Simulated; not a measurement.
Computed with an electronic-structure code on PBE0-D4/def2-TZVP structures; ΔE is electronic, products minus reactants. CCSD(T)/CBS is the MP2 limit (def2-TZVPP, def2-QZVPP) plus CCSD(T) − MP2 in def2-TZVPP, frozen cores. DFT in def2-TZVPP. For Ge, Se outer-core shells are correlated without core-valence functions, which leaves a few kJ/mol of doubt a bond. Scalar relativity is left out up to krypton. One conformer a species, not always the lowest.

Reaction (formal exchange of groups at a Ge–O bond): `C[O][Ge]([F])([F])[F]` + `C[SeH]` → `[F][Ge]([F])([F])[SeH]` + `COC`

```
          level  ΔE (eV)
        BLYP-D4     0.01
        ωB97X-V     0.09
            PBE    -0.03
CCSD/def2-TZVPP     0.20
```

**Question.** What does CCSD(T)/CBS give? (Best estimate.)

**Answer.** The program gave: +0.15 eV. The listed levels differ from it by -0.14, -0.06, -0.18, 0.05 eV.

Largest T1 diagnostic among the species: 0.012.

From BLYP to BHLYP (50 % exact exchange), in def2-TZVPP and without D4, ΔE moves by +0.08 eV. At CCSD(T), def2-SVP lies −0.07 eV from the extrapolated value and def2-TZVPP +0.05 eV. Leaving LDA and LC-ωPBE aside and taking each functional with its dispersion term where it has one, the values, not all of them listed here, spread over 0.16 eV, from PBE-D4 to PBE-QIDH. LDA lies −0.06 eV from PBE without D4.

CCSD(T)/CBS has its own doubt, a few kJ/mol and more with outer-core shells, so smaller differences from it don't rank the levels.

Wall times of runs on species here (6 to 9 atoms): BLYP-D4/def2-TZVPP single point (4 runs), 0.85 to 12 s each on 2 to 4 threads; CCSD(T)/def2-TZVPP single point (4 runs), 17 s to 2.9 min each on 2 to 4 threads, plus one NVIDIA H100 GPU for one of the runs. They ran on Arm Neoverse V1 or Arm Neoverse V2 (where recorded). Some hosts and some GPUs were shared with other jobs. The program was a development build.
